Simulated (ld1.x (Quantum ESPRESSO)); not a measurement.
iridium PAW: all-electron and pseudo phase curves

iridium (Ir), PAW, made with ld1.x (Quantum ESPRESSO) 7.5 (PBE, scalar-relativistic). Core [Kr] 4d10 4f14, reference 5s2 5p6 5d7 6s1.75 6p0.25. Waves: 5s (bound): rcut 1.48, rcutus 1.58 bohr; 6s (bound): rcut 1.48, rcutus 1.58 bohr; 5p (bound): rcut 1.80, rcutus 1.92 bohr; 6p (bound): rcut 1.80, rcutus 1.92 bohr; 5d (bound): rcut 1.42, rcutus 1.86 bohr; 5d channel at 0.05 Ry: rcut 1.42, rcutus 1.86 bohr. Local part: all-electron potential smoothed inside 1.20 bohr (lloc = -1). Core correction: Bessel-smoothed model core inside 0.70 bohr. Augmentation charge: PSQ, inside the norm-conserving radii.

The phase is arctan(r·u′/u) with u = r·R(r), unwrapped; energies in Ry, scanned from -9 to 5 Ry. A pole is an energy at which the radial function vanishes at the test radius. The pseudo phase is shifted by a multiple of π to meet the all-electron one at the reference energy, and phase errors are pseudo minus all-electron; the curves can meet again beyond the range given. Levels narrower than the energy grid can be missing from the lists of poles.

Task: For each channel, where are the poles, and over which energies does the pseudopotential scatter like the atom?

Result:

```csv
channel,radius (bohr),reference energy (Ry),"poles, all-electron","poles, pseudo",unbroken range about the reference energy with phases within 0.05 rad,phase error 1 Ry above the reference energy (rad)
s,2.09,-0.49,-7.14,-7.14,the whole range,+0.001
p,2.09,-0.11,-3.75,"-6.55, -3.76",-4.2 to 1.2,-0.018
d,2.09,-0.56,0.65,0.65,below 4.5,-0.000
```

Note: ghost state, extra bound levels that the all-electron valence spectrum of the same l lacks: s at -196.2 eV (p not tested). A true bound ghost makes a file unfit for plane-wave use. Its overlap operator is not positive definite in a basis up to 400 Ry (lowest eigenvalue p -0.21), so the file is unfit for use: the generalised eigenproblem breaks down once the basis is large enough, and its test numbers describe a broken file.

Phases in the s channel:

| E (Ry) | all-electron | pseudo |
| --- | --- | --- |
| -9.00 | 1.376 | 1.376 |
| -8.52 | 1.361 | 1.361 |
| -8.04 | 1.333 | 1.333 |
| -7.56 | 1.212 | 1.212 |
| -7.08 | -1.616 | -1.616 |
| -6.60 | -1.724 | -1.724 |
| -6.12 | -1.754 | -1.754 |
| -5.64 | -1.775 | -1.775 |
| -5.16 | -1.793 | -1.793 |
| -4.68 | -1.811 | -1.811 |
| -4.20 | -1.832 | -1.832 |
| -3.72 | -1.856 | -1.856 |
| -3.24 | -1.886 | -1.885 |
| -2.76 | -1.923 | -1.923 |
| -2.28 | -1.974 | -1.973 |
| -1.80 | -2.045 | -2.044 |
| -1.32 | -2.152 | -2.152 |
| -0.84 | -2.331 | -2.331 |
| -0.36 | -2.656 | -2.656 |
| 0.12 | -3.205 | -3.204 |
| 0.60 | -3.782 | -3.781 |
| 1.08 | -4.139 | -4.138 |
| 1.56 | -4.335 | -4.333 |
| 2.04 | -4.452 | -4.450 |
| 2.52 | -4.528 | -4.526 |
| 3.00 | -4.582 | -4.580 |
| 3.48 | -4.623 | -4.621 |
| 3.96 | -4.656 | -4.653 |
| 4.44 | -4.683 | -4.679 |
| 4.92 | -4.706 | -4.702 |

Time and hardware: the calculation behind this took 1.5 s of wall time on one thread (processor not recorded).
